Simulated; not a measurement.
Geometry optimisation, DFT PBEsol, scalar-relativistic, plane waves, PAW.

Input:

```yaml
crystal:
  lattice:
    - [7.67918, 0.0, 0.0]
    - [0.0, 15.358359, 0.0]
    - [0.0, 0.0, 19.2555]
  atoms:
    - { symbol: H, position: [0.409392, 0.0, 0.0519332] }
    - { symbol: H, position: [0.090608, 0.0, 0.0519332] }
    - { symbol: H, position: [0.909392, 0.0, 0.0519332] }
    - { symbol: H, position: [0.590608, 0.0, 0.0519332] }
    - { symbol: H, position: [0.409392, 0.25, 0.0519332] }
    - { symbol: H, position: [0.090608, 0.25, 0.0519332] }
    - { symbol: H, position: [0.909392, 0.25, 0.0519332] }
    - { symbol: H, position: [0.590608, 0.25, 0.0519332] }
    - { symbol: H, position: [0.409392, 0.5, 0.0519332] }
    - { symbol: H, position: [0.090608, 0.5, 0.0519332] }
    - { symbol: H, position: [0.909392, 0.5, 0.0519332] }
    - { symbol: H, position: [0.590608, 0.5, 0.0519332] }
    - { symbol: H, position: [0.409392, 0.75, 0.0519332] }
    - { symbol: H, position: [0.090608, 0.75, 0.0519332] }
    - { symbol: H, position: [0.909392, 0.75, 0.0519332] }
    - { symbol: H, position: [0.590608, 0.75, 0.0519332] }
    - { symbol: Si, position: [0.25, 0.0, 0.0968814] }
    - { symbol: Si, position: [0.75, 0.0, 0.0968814] }
    - { symbol: Si, position: [0.25, 0.25, 0.0968814] }
    - { symbol: Si, position: [0.75, 0.25, 0.0968814] }
    - { symbol: Si, position: [0.25, 0.5, 0.0968814] }
    - { symbol: Si, position: [0.75, 0.5, 0.0968814] }
    - { symbol: Si, position: [0.25, 0.75, 0.0968814] }
    - { symbol: Si, position: [0.75, 0.75, 0.0968814] }
    - { symbol: Si, position: [0.25, 0.125, 0.1673807] }
    - { symbol: Si, position: [0.75, 0.125, 0.1673807] }
    - { symbol: Si, position: [0.25, 0.375, 0.1673807] }
    - { symbol: Si, position: [0.75, 0.375, 0.1673807] }
    - { symbol: Si, position: [0.25, 0.625, 0.1673807] }
    - { symbol: Si, position: [0.75, 0.625, 0.1673807] }
    - { symbol: Si, position: [0.25, 0.875, 0.1673807] }
    - { symbol: Si, position: [0.75, 0.875, 0.1673807] }
    - { symbol: Si, position: [0.0, 0.125, 0.2378801] }
    - { symbol: Si, position: [0.5, 0.125, 0.2378801] }
    - { symbol: Si, position: [0.0, 0.375, 0.2378801] }
    - { symbol: Si, position: [0.5, 0.375, 0.2378801] }
    - { symbol: Si, position: [0.0, 0.625, 0.2378801] }
    - { symbol: Si, position: [0.5, 0.625, 0.2378801] }
    - { symbol: Si, position: [0.0, 0.875, 0.2378801] }
    - { symbol: Si, position: [0.5, 0.875, 0.2378801] }
    - { symbol: Si, position: [0.0, 0.0, 0.3083794] }
    - { symbol: Si, position: [0.5, 0.0, 0.3083794] }
    - { symbol: Si, position: [0.0, 0.25, 0.3083794] }
    - { symbol: Si, position: [0.5, 0.25, 0.3083794] }
    - { symbol: Si, position: [0.0, 0.5, 0.3083794] }
    - { symbol: Si, position: [0.5, 0.5, 0.3083794] }
    - { symbol: Si, position: [0.0, 0.75, 0.3083794] }
    - { symbol: Si, position: [0.5, 0.75, 0.3083794] }
    - { symbol: Si, position: [0.25, 0.0484534, 0.3768014] }
    - { symbol: Si, position: [0.75, 0.0484534, 0.3768014] }
    - { symbol: Si, position: [0.25, 0.2015466, 0.3581055] }
    - { symbol: Si, position: [0.75, 0.2015466, 0.3581055] }
    - { symbol: Si, position: [0.25, 0.5484534, 0.3768014] }
    - { symbol: Si, position: [0.75, 0.5484534, 0.3768014] }
    - { symbol: Si, position: [0.25, 0.7015466, 0.3581055] }
    - { symbol: Si, position: [0.75, 0.7015466, 0.3581055] }
    - { symbol: S, position: [0.7490996, 0.8782973, 0.3607021] }
    - { symbol: H, position: [0.8459587, 0.8070411, 0.3710888] }
    - { symbol: H, position: [0.8839718, 0.9319185, 0.3710888] }
basis:
  ecutwfc: 420.0
kpoints:
  mp_grid: { grid: [2, 1, 1] }
hamiltonian:
  xc: pbesol
  pseudopotentials: { kind: paw, paw: { folder: soft_1 } }
scf:
  occupations: { method: gaussian, width: 0.02 }
  lower_state_search: "off"
relax:
  f_tol: 0.03
  max_steps: 60
  adjacent_minimum: "off"
  constraints:
    - { sites: [0, 1, 2, 3, 4, 5, 6, 7, 8, 9, 10, 11, 12, 13, 14, 15, 16, 17, 18, 19, 20, 21, 22, 23] }
```

Launched with:

```bash
$ dft run input.yaml --threads 4 --pin off --max-ram 10240MiB --backend cpu --events-out ev --progress --plain --runs-dir out
```

Question: Where does it end, and by what steps?

Answer: It converged. The force dipped under the threshold on the way, but the program's further checks kept it going. Limits of this set-up: coarse k mesh, thin slab, slab without dipole correction, no dispersion correction for a molecule that may bind weakly, PAW files made for another functional, a typed lattice constant that wasn't relaxed here. After 36 steps the energy has fallen by 4.908 eV; S57 moved furthest, 2.67 Å.

| step | energy less start (eV) | largest force component (eV/Å) | accepted |
| --- | --- | --- | --- |
| 0 | 0.0000 | 3.235 | yes |
| 2 | -2.4364 | 0.899 | yes |
| 4 | -3.4382 | 0.828 | yes |
| 6 | -3.8910 | 0.305 | yes |
| 8 | -4.1286 | 0.236 | yes |
| 10 | -4.2995 | 0.121 | yes |
| 12 | -4.3825 | 0.217 | yes |
| 14 | -4.4364 | 0.412 | yes |
| 16 | -4.4769 | 0.378 | yes |
| 18 | -4.5790 | 0.475 | yes |
| 20 | -4.7289 | 0.197 | yes |
| 22 | -4.7951 | 0.360 | yes |
| 24 | -4.8374 | 0.736 | yes |
| 26 | -4.8702 | 0.215 | yes |
| 28 | -4.8822 | 0.484 | no |
| 30 | -4.9025 | 0.022 | yes |
| 32 | -4.9049 | 0.096 | yes |
| 34 | -4.9076 | 0.076 | yes |
| 36 | -4.9081 | 0.016 | yes |

```xyz
59
Lattice="7.6792 0.0000 0.0000 0.0000 15.3584 0.0000 0.0000 0.0000 19.2555" Properties=species:S:1:pos:R:3
H 3.144 0.000 1.000
H 0.696 0.000 1.000
H 6.983 0.000 1.000
H 4.535 0.000 1.000
H 3.144 3.840 1.000
H 0.696 3.840 1.000
H 6.983 3.840 1.000
H 4.535 3.840 1.000
H 3.144 7.679 1.000
H 0.696 7.679 1.000
H 6.983 7.679 1.000
H 4.535 7.679 1.000
H 3.144 11.519 1.000
H 0.696 11.519 1.000
H 6.983 11.519 1.000
H 4.535 11.519 1.000
Si 1.920 0.000 1.865
Si 5.759 0.000 1.865
Si 1.920 3.840 1.865
Si 5.759 3.840 1.865
Si 1.920 7.679 1.865
Si 5.759 7.679 1.865
Si 1.920 11.519 1.865
Si 5.759 11.519 1.865
Si 1.921 1.924 3.153
Si 5.760 1.923 3.148
Si 1.919 5.758 3.280
Si 5.759 5.756 3.266
Si 1.921 9.595 3.161
Si 5.760 9.601 3.134
Si 1.921 13.433 3.252
Si 5.759 13.437 3.253
Si -0.003 1.867 4.454
Si 3.844 1.866 4.455
Si -0.012 5.805 4.675
Si 3.850 5.804 4.676
Si -0.012 9.536 4.441
Si 3.854 9.534 4.443
Si 0.000 13.459 4.638
Si 3.840 13.457 4.640
Si 0.006 0.072 5.947
Si 3.835 0.071 5.948
Si -0.013 3.771 5.928
Si 3.854 3.770 5.928
Si -0.070 7.792 5.992
Si 3.906 7.791 5.993
Si -0.022 11.430 5.856
Si 3.862 11.428 5.860
Si 1.920 0.489 7.276
Si 5.761 0.430 7.285
Si 1.920 2.656 6.540
Si 5.760 2.629 6.594
Si 1.918 8.229 7.191
Si 5.758 8.200 7.434
Si 1.919 10.407 6.563
Si 5.765 10.506 6.861
S 5.609 11.709 8.924
H 6.903 11.632 9.341
H 5.770 13.004 8.473
```

Whether the end is a true minimum wasn't checked by a vibrational analysis.

The run took 5.3 min on 4 threads of Arm Neoverse V2, on a shared host, peak memory 3.6 GiB.
